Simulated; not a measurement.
The numbers below are computed, except where a source is named.
All-electron atom: the manganese ion Mn4+ in [Ne] 3s1.5 3p6 3d3.5 (fractional occupations, a model configuration).

Level of theory: scalar-relativistic Kohn-Sham, B86b exchange with PBE correlation, spin-polarised, spherical densities, finite nucleus; open shells are filled with parallel spins first; Fermi nuclear charge, rms radius 3.7057 fm (a radial shooting solver on a logarithmic mesh with Libxc functionals).

Energy parts (hartree):
total: -1153.31223
kinetic: 1166.17912
electron-nucleus: -2707.93702
Hartree: 439.12262
exchange-correlation: -50.67694

Orbitals (lengths in bohr, moments of r in powers of bohr):
\begin{tabular}{lrrrr}
orbital & occ. & eigenvalue (hartree) & <1/r> & <r> \\ \hline
1s up & 1 & -238.5869 & 24.93 & 0.06089 \\
1s down & 1 & -238.5773 & 24.93 & 0.06089 \\
2s up & 1 & -29.61388 & 5.302 & 0.2795 \\
2s down & 1 & -29.53292 & 5.312 & 0.2790 \\
2p up & 3 & -25.42556 & 5.200 & 0.2472 \\
2p down & 3 & -25.36153 & 5.209 & 0.2467 \\
3s up & 1 & -5.33937 & 1.702 & 0.8307 \\
3s down & 0.5 & -5.13571 & 1.691 & 0.8353 \\
3p up & 3 & -4.16578 & 1.581 & 0.8668 \\
3p down & 3 & -3.96813 & 1.567 & 0.8743 \\
3d up & 3.5 & -2.32426 & 1.322 & 0.9549 \\
3d down & 0 & -2.13810 & 1.298 & 0.9803 \\
4s up & 0 & -1.58306 & 0.6328 & 2.124 \\
4s down & 0 & -1.50672 & 0.6203 & 2.160 \\
4p up & 0 & -1.29061 & 0.5670 & 2.356 \\
\end{tabular}

The highest occupied level is 3d up at -63.246 eV. The spin density at the nucleus is 40.56 e/bohr^3 (1s 0.29, 2s -1.90, 3s 42.17). The density falls to 0.001 e/bohr^3 at r = 2.53 bohr. Summed over all electrons, <r^2> = 11.06 bohr^2, which gives a Langevin (diamagnetic) susceptibility term of -8.76 x 10^-6 cm^3/mol.

Run time: the run behind this needed 0.12 s on one thread (processor not recorded).
